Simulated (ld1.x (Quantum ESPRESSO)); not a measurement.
# Pseudopotential generation for arsenic: TM, LDA (PZ), fully relativistic.

* Element: As
* Generator: ld1.x (Quantum ESPRESSO) 7.5
* Type: norm-conserving Troullier–Martins (Kleinman–Bylander form)
* Functional: LDA (PZ)
* Relativity: fully relativistic
* Frozen core: [Ar]
* Valence charge: 15
* Reference configuration: 3d10 4s2 4p3
* Partial waves: 4p (bound): rc 1.35 bohr; 3d (bound): rc 1.10 bohr; 4s (bound): rc 1.15 bohr
* Local potential: the s channel
* Core correction: Bessel-smoothed model core inside 0.50 bohr

Open shells are filled in proportion to 2j + 1 (rel_dist='average').

All-electron outer shells of the reference configuration (LDA (PZ), scalar-relativistic, ld1.x):

```
shell  level (eV)  outermost node (bohr)  outermost maximum (bohr)
   3s     -189.50                   0.25                      0.52
   3p     -133.41                   0.22                      0.52
   3d      -40.89                      –                      0.47
   4s      -14.70                   0.73                      1.61
   4p       -5.35                   0.78                      1.97
```

Results:

```json
{"Cutoffs needed": "230 Ry and over 300 Ry (the cutoffs (Ry, on a coarse ladder) from which the occupation-weighted sum of valence levels, in a spherical-Bessel basis at the reference potential, stays within 10 and 1 mRy of its value at 400 Ry)", "Ghost test": "ghost states, extra bound levels that the all-electron valence spectrum of the same l lacks: p3/2 at -77.6 eV, p1/2 at -24.3 eV; a true bound ghost makes a file unfit for plane-wave use (spherical-Bessel basis up to 400 Ry, 20 bohr box)", "Configuration tests": "2 of 7 tests not solved or not reliable"}
```

Generation and tests took about 1.9 s on one core of a shared server CPU.
